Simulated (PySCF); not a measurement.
Molecule: SMILES C[Se]C, C2H6Se.

Numbering as in the mapped SMILES `[CH3:1][Se:2][CH3:3]`; H(Xn) means a hydrogen on atom n.

Geometry PBE0-D3(BJ)/def2-SVP throughout; GIAO in PySCF 2.14, gas phase, one conformer, non-relativistic; equivalent atoms averaged; functional PBE0.

**Question.** How do the absolute shieldings σ depend on the basis set? (ppm; last column core-seconds on shared hosts with different chips, so compare them loosely)

**Answer.** 
```tsv
basis set	functions	C1/C3	Se2	H(C1)/H(C3)	core-s
STO-3G	34	219.5	2462.3	31.87	1.9
pcSseg-0	55	178.7	1861.3	31.56	3.1
6-31G	57	185.4	1986.7	31.02	3.7
6-31G*	72	178.7	1922.6	30.26	4.3
cc-pVDZ	85	180.9	1892.1	29.72	5.2
def2-SVP	90	178.9	1852.8	29.81	4.8
pcSseg-1	105	168.4	1769.0	29.51	6.5
aug-cc-pVDZ	136	177.8	1879.3	29.55	9
def2-TZVP	146	170.4	1827.3	29.75	9.2
cc-pVTZ	187	171.3	1842.0	29.54	14
pcSseg-2	219	167.6	1765.9	29.43	12
```

**Question.** Which nucleus moves most, in ppm?

**Answer.** Se2 (selenium bonded to 2 C): from 1765.9 ppm with pcSseg-2 to 2462.3 ppm with STO-3G. The smallest spread is 2.44 ppm, at H(C1)/H(C3). Proton shifts span only some 12 ppm, so a few tenths of a ppm matter as much there as several ppm in carbon.

**Question.** Taking the largest basis, pcSseg-2 (219 functions), as the yardstick, rank the others by their worst heavy-atom deviation.

**Answer.** pcSseg-1 3.2 ppm (105 functions), def2-TZVP 61.4 ppm (146 functions), cc-pVTZ 76.1 ppm (187 functions), def2-SVP 86.9 ppm (90 functions), pcSseg-0 95.5 ppm (55 functions), aug-cc-pVDZ 113.4 ppm (136 functions), cc-pVDZ 126.2 ppm (85 functions), 6-31G* 156.7 ppm (72 functions), 6-31G 220.8 ppm (57 functions), STO-3G 696.5 ppm (34 functions).

Relativistic effects, spin–orbit coupling among them, are left out; they matter for Se and for the light atoms bonded to it.

A small basis that lands close on one nucleus may do so by chance; judge by the trend and by all nuclei.

Hardware used for the timed runs behind this: one thread of Arm Neoverse V1 or Intel Xeon 6975P-C (where recorded). Some machines were shared with other jobs.
